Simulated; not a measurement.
Calculated with an electronic-structure code (gas phase, PBE0-D4/def2-TZVP geometries, no zero-point term in ΔE). CCSD(T)/CBS adds triple-zeta CCSD(T) − MP2 to the extrapolated MP2 energy (def2 sets, frozen cores). This one scheme is used for every species. def2 core potentials past Kr. For W outer-core shells are correlated without core-valence functions, which leaves a few kJ/mol of doubt a bond. Each species was taken in one conformer, which may not be the lowest.

Consider the ligand exchange at a W–N bond: `[NH2][W]([OH])(=[S])=[S]` + dimethylamine → `C[N](C)[W]([OH])(=[S])=[S]` + NH₃.

`[NH2][W]([OH])(=[S])=[S]`:

Z-matrix (Å, degrees):
```
W
O 1 1.880
S 1 2.128 2 108.7
N 1 1.923 2 110.2 3 117.9
S 1 2.126 2 110.3 3 -123.4
H 2 0.960 1 122.3 3 141.8
H 4 1.009 1 123.7 2 95.0
H 4 1.009 1 123.6 2 -94.2
```

`CNC`:

Z-matrix (Å, degrees):
```
C
N 1 1.445
H 1 1.094 2 109.4
H 1 1.092 2 110.0 3 117.9
H 1 1.104 2 114.0 3 -120.2
C 2 1.445 1 112.8 3 65.3
H 2 1.011 1 109.8 3 -171.9
H 6 1.104 2 114.0 1 54.9
H 6 1.094 2 109.4 1 -65.3
H 6 1.092 2 110.0 1 176.8
```

`C[N](C)[W]([OH])(=[S])=[S]`:

Cartesian coordinates in Å:
```
C 0.533 -1.510 0.704
N 0.038 -0.374 -0.052
C -1.023 -0.750 -0.970
W 0.662 1.435 0.079
O -0.504 2.380 1.224
S 2.626 1.410 0.908
S 0.652 2.311 -1.866
H -0.277 -1.950 1.297
H 1.335 -1.209 1.373
H 0.912 -2.279 0.020
H -0.657 -1.497 -1.684
H -1.864 -1.184 -0.416
H -1.383 0.112 -1.529
H -1.051 3.104 0.911
```

NH₃:

```xyz
4

N     0.222   -0.159   -0.070
H    -0.227    0.239   -0.886
H    -0.482   -0.693    0.425
H     0.487    0.612    0.530
```

```csv
species,CCSD/CBS(def2) energy (Eh)
`[NH2][W]([OH])(=[S])=[S]`,-994.28084
`CNC`,-134.98104
`C[N](C)[W]([OH])(=[S])=[S]`,-1072.76735
NH₃,-56.50119
```

Q: Work out ΔE.

A: ΔE = (-1072.76735) + (-56.50119) − (-994.28084) − (-134.98104) = -0.00666 Eh = -17.5 kJ/mol. CCSD(T)/CBS gives -24.4 kJ/mol.

Largest T1 diagnostic among the species: 0.022, so the coupled-cluster value is less sure than usual.

From r2SCAN to r2SCAN0 (25 % exact exchange), in def2-TZVPP and without D4, ΔE moves by +3.3 kJ/mol. Leaving LDA and LC-ωPBE aside and taking each functional with its dispersion term where it has one, the values, not all of them listed here, spread over 8.7 kJ/mol, from BLYP-D4 to ωB97X-V. LDA lies −7.5 kJ/mol from PBE without D4.

Wall-clock times of runs on species here (4 to 14 atoms): BLYP-D4/def2-TZVPP single point (4 runs), 0.46 to 3.2 s each on 2 to 4 threads, plus one NVIDIA H100 GPU for one of the runs; LC-wPBE/def2-TZVPP single point (3 runs), 0.75 to 4 s each on 2 to 4 threads, plus one NVIDIA H100 GPU for one of the runs; CCSD(T)/def2-TZVPP single point (4 runs), 1.6 s to 4.6 min each on 2 to 4 threads, plus one NVIDIA H100 GPU for one of the runs; PBE0-D4/def2-TZVP vibrational analysis (4 runs), 7.5 s to 2.7 min each on 2 to 4 threads, plus one NVIDIA H100 GPU for one of the runs. They ran on AMD EPYC 7R13 or Arm Neoverse V1 (where recorded). Some hosts and some GPUs were shared, and the program was a development build.
